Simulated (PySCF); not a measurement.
# Ds(93+): ionisation energy

Ds(93+) [Ne] 3s2 3p5 (2P) → Ds(94+) [Ne] 3s2 3p4 (3P), as a difference of total energies. Computed with PySCF 2.14 in an uncontracted even-tempered set (16 s from 39 bohr⁻², ratio 2.5; 13 p from 51 bohr⁻², ratio 2.5; 4 d from 200 bohr⁻², ratio 2.7; 4 f from 290 bohr⁻², ratio 2.7), with the spin-free X2C one-electron Hamiltonian (Gaussian nucleus). Correlated levels: outer shells: 1s2 frozen; virtual orbitals above 40 to 60 times the deepest correlated orbital energy dropped. The calculations carry no spin-orbit coupling.

```json
{"method": "UHF", "ionisation energy (eV)": "15765.1"}
{"method": "MP2 (outer shells)", "ionisation energy (eV)": "15766.7"}
{"method": "SCS-MP2 (outer shells)", "ionisation energy (eV)": "15766.6"}
{"method": "CCSD (outer shells)", "ionisation energy (eV)": "15766.7"}
{"method": "CCSD(T) (outer shells)", "ionisation energy (eV)": "15766.7"}
```

Spin-orbit coupling is strong in these open shells (close to jj coupling). The scalar numbers leave it out and a first-order estimate fails, so it can dominate the gap to the real levels.

Breit and QED terms and the two-electron picture change are absent.

For comparison: 15000 ± 400 eV (theoretical estimate listed by NIST; NIST Atomic Spectra Database, ionization energies).
